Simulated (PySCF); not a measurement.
These compounds are isomers of formula C6H4N2O.

A. `C#CC(=O)/N=C(/C)C#N`
B. `InChI=1S/C6H4N2O/c1-8-6-5(4-7)2-3-9-6/h2-3H,1H2`
C. `C(N/C=C1C(C#N)=C\1)=O`

Spectrum 1. ¹H NMR (400 MHz, computed): δ 8.21 (d, 1H), 8.18 (s, 1H), 7.43 (d, 1H), 5.68 (br, 1H). ¹³C{¹H} NMR (computed): δ 157.5 (CH), 147.4 (CH), 122.8 (C), 114.3 (C), 102.3 (C), 97.4 (CH).

Spectrum 2. ¹H NMR (400 MHz, computed): δ 2.75 (s, 1H), 2.45 (s, 3H). ¹³C{¹H} NMR (computed): δ 158.9 (C), 140.5 (C), 116.0 (C), 90.2 (CH), 80.1 (C), 30.2 (CH3).

Spectrum 3. ¹H NMR (400 MHz, computed): δ 8.06 (d, 1H), 7.38 (d, 1H), 7.28 (m, 1H), 6.91 (m, 1H). ¹³C{¹H} NMR (computed): δ 167.1 (C), 153.9 (CH2), 144.8 (CH), 123.4 (CH), 117.7 (C), 105.3 (C).

[PySCF: GIAO PBE0/pcSseg-1 shieldings; GFN2-xTB geometry; isolated molecule; single conformer; non-relativistic Hamiltonian; fast rotation and ring inversion assumed for equivalent nuclei]

Shifts are taken against calculated references (same method and geometry level): ¹H and ¹³C vs TMS. Where no couplings were computed, multiplicities follow the n + 1 count of equivalent neighbours, and m marks all less simple cases (inequivalent or close neighbours, rings, F or P nearby). Acid and N–H amide carbonyl carbons lie up to 10 ppm further downfield in solution (hydrogen bonding). Shifts are as computed. Against solution values, carbons near 30 ppm lie about +3 ppm off and those near 130 ppm about +5 ppm. Of 1211 compounds with measured shifts, 218 miss one by over three times the rms of a fit or turn the order of signals round; such compounds aren't used in these exercises. OH and NH positions are gas-phase values without hydrogen bonding to other molecules.

Question: Match each spectrum to its structure.

Answer: 1–C, 2–A, 3–B.

- Spectrum 1 (C): 6 ¹³C signals; δC 157.5 is an amide carbonyl carbon; δC 147.4 is an alkene CH.
- Spectrum 2 (A): 6 ¹³C signals; δC 158.9 is an amide carbonyl carbon; δC 116.0 is a nitrile carbon.
- Spectrum 3 (B): 6 ¹³C signals; δC 167.1 is an aromatic carbon bearing nitrogen; δC 117.7 is a nitrile carbon.

Time and hardware: 3 timed runs behind this (PBE0/pcSseg-1 NMR shielding; inputs of 13 atoms) took 22 to 99 s of wall time each, on one thread of various Arm Neoverse and Intel Xeon processors. The hosts were shared, so the times are rough.
